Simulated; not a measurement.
Reaction (germylene formation by 1,1-elimination): `Cl[CH]([GeH3])Br` → `ClCBr` + `[GeH2]`

Gas-phase electronic energies from the program, PBE0-D4/def2-TZVP geometries. CCSD(T)/CBS is the MP2 limit (def2-TZVPP, def2-QZVPP) plus CCSD(T) − MP2 in def2-TZVPP, frozen cores. Functionals use def2-TZVPP. HSE06 is defined as in plane-wave codes. For Br, Ge outer-core shells are correlated without core-valence functions, which leaves a few kJ/mol of doubt a bond. Scalar relativity is left out up to krypton.

| level | ΔE (eV) |
| --- | --- |
| BLYP-D4 | 1.27 |
| r2SCANh-D4 | 1.68 |
| HSE06-D4 | 1.60 |
| CAM-B3LYP-D4 | 1.47 |
| PBE0 | 1.51 |
| HSE06 | 1.51 |
| CAM-B3LYP | 1.38 |
| MP2/def2-SVP | 1.74 |

(1) What does CCSD(T)/CBS give? (An estimate is asked.)

(2) What do rigid-rotor, harmonic-oscillator terms from PBE0-D4/def2-TZVP frequencies (298.15 K, 1 bar) make of the CCSD(T)/CBS value? (Estimate.)

Largest T1 diagnostic among the species: 0.012.

## Answers

(1) Computed: +1.61 eV. The listed levels differ from it by -0.34, 0.07, -0.01, -0.14, -0.10, -0.10, -0.23, 0.13 eV.

(2) The calculation gave: ΔZPE = -0.05 eV, ΔH = +1.58 eV, ΔS = 155 J/(mol·K), ΔG = +1.10 eV.

From PBE to PBE0 (25 % exact exchange), in def2-TZVPP and without D4, ΔE moves by +0.09 eV. At CCSD(T), def2-SVP lies −0.08 eV from the extrapolated value and def2-TZVPP +0.02 eV.

CCSD(T)/CBS has its own doubt, a few kJ/mol and more with outer-core shells, so smaller differences from it don't rank the levels.

Wall times of runs on species here (3 to 8 atoms): CCSD(T)/def2-SVP single point (3 runs), 0.55 to 7.5 s each on 2 to 4 threads; CAM-B3LYP-D4/def2-TZVPP single point (3 runs), 0.7 to 4.1 s each on 2 to 4 threads; CCSD(T)/def2-QZVPP single point, 6.5 s on 2 threads; PBE0-D4/def2-TZVP vibrational analysis (3 runs), 3 s to 2.4 min each on 2 to 4 threads. The processor was Arm Neoverse V2 (where recorded). Some hosts were shared, and the program was a development build.
